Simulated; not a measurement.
Reactions of FGeH$_{6}$NO$_{2}$Si, SMILES `[OH][GeH2][NH][SiH](O)F`.

Program: an electronic-structure code. Geometries: PBE0-D4/def2-TZVP. ΔE: electronic, gas phase. CCSD(T)/CBS is the MP2 limit (def2-TZVPP, def2-QZVPP) plus CCSD(T) − MP2 in def2-TZVPP, frozen cores. This one scheme is used for every species. Functionals use def2-TZVPP. B3LYP here is the variant with VWN-RPA as its local correlation; programs differ in this. Elements past krypton have def2 core potentials. For Ge, I, Sn outer-core shells are correlated without core-valence functions, which leaves a few kJ/mol of doubt a bond. Scalar relativity is left out up to krypton. One conformer a species, not always the lowest.

| reaction | CCSD(T)/CBS(def2) (eV) |
| --- | --- |
| `[OH][GeH2][NH][SiH](O)F` + `[SiH3]I` → `[OH][GeH2][I]` + `O[SiH](F)N[SiH3]` | -0.20 |
| `[OH][GeH2][NH][SiH](O)F` + `N[Si@H](Cl)O[Si@@H](N)O` → `[OH][GeH2][NH][SiH](O)Cl` + `N[Si@H](F)O[Si@@H](N)O` | ? |
| `[OH][GeH2][NH][SiH](O)F` + `CN[SiH2]Cl` → `CN([SiH2]Cl)[SiH](O)F` + `[NH2][GeH2][OH]` | 0.29 |
| `[OH][GeH2][NH][SiH](O)F` + `C[SiH](N)O` → `[NH2][GeH2][OH]` + `C[Si@H](O)N[Si@@H](O)F` | 0.11 |
| `[OH][GeH2][NH][SiH](O)F` + `O[SiH2]N[SiH](O)Cl` → `O[Si@H](F)N[Si@H](O)Cl` + `O[SiH2][NH][GeH2][OH]` | -0.02 |
| `[OH][GeH2][NH][SiH](O)F` + `[OH][GeH2][SiH](O)Cl` → `[OH][GeH2][GeH2][OH]` + `O[Si@H](F)N[Si@H](O)Cl` | -0.57 |
| `[OH][GeH2][NH][SiH](O)F` + `[OH][Sn]([F])([F])[SiH3]` → `[OH][GeH2][NH][SiH](O)O` + `[F][Sn]([F])([F])[SiH3]` | ? |
| `[OH][GeH2][NH][SiH](O)F` + H₂S → `O[SiH](F)S` + `[NH2][GeH2][OH]` | ? |
| `[OH][GeH2][NH][SiH](O)F` + `NC(F)[SiH2]O` → `N[C@@H](F)[Si@@H](O)F` + `O[SiH2][NH][GeH2][OH]` | 0.10 |
| `[OH][GeH2][NH][SiH](O)F` + `O[SiH](O)O` → `[OH][GeH2][O][SiH](O)O` + `N[SiH](O)F` | -0.29 |

Q: Fill in the missing values. (Best estimate.)

A: Computed: `[OH][GeH2][NH][SiH](O)F` + `N[Si@H](Cl)O[Si@@H](N)O` → `[OH][GeH2][NH][SiH](O)Cl` + `N[Si@H](F)O[Si@@H](N)O`: -0.03 eV; `[OH][GeH2][NH][SiH](O)F` + `[OH][Sn]([F])([F])[SiH3]` → `[OH][GeH2][NH][SiH](O)O` + `[F][Sn]([F])([F])[SiH3]`: +0.19 eV; `[OH][GeH2][NH][SiH](O)F` + H₂S → `O[SiH](F)S` + `[NH2][GeH2][OH]`: +0.39 eV.

Largest T1 diagnostic: 0.015, for `[F][Sn]([F])([F])[SiH3]`.

Wall-clock times of runs on species here (3 to 15 atoms): PBE0-D4/def2-TZVPP single point (27 runs), 0.25 to 12 s each on 2 to 4 threads, plus one NVIDIA H100 GPU for 11 of the runs; MP2/def2-QZVPP single point (25 runs), 4 to 33 s each on 2 to 4 threads, plus one NVIDIA H100 GPU for 11 of the runs; CCSD(T)/def2-TZVPP single point (27 runs), 0.3 s to 7.6 min each on 2 to 4 threads, plus one NVIDIA H100 GPU for 12 of the runs; PBE0-D4/def2-TZVP vibrational analysis (13 runs), 2.9 s to 4.3 min each on 2 to 4 threads. They ran on various AMD EPYC, Arm Neoverse and Intel Xeon processors (where recorded). Some hosts and some GPUs were shared, so the times are rough. The program was a development build.
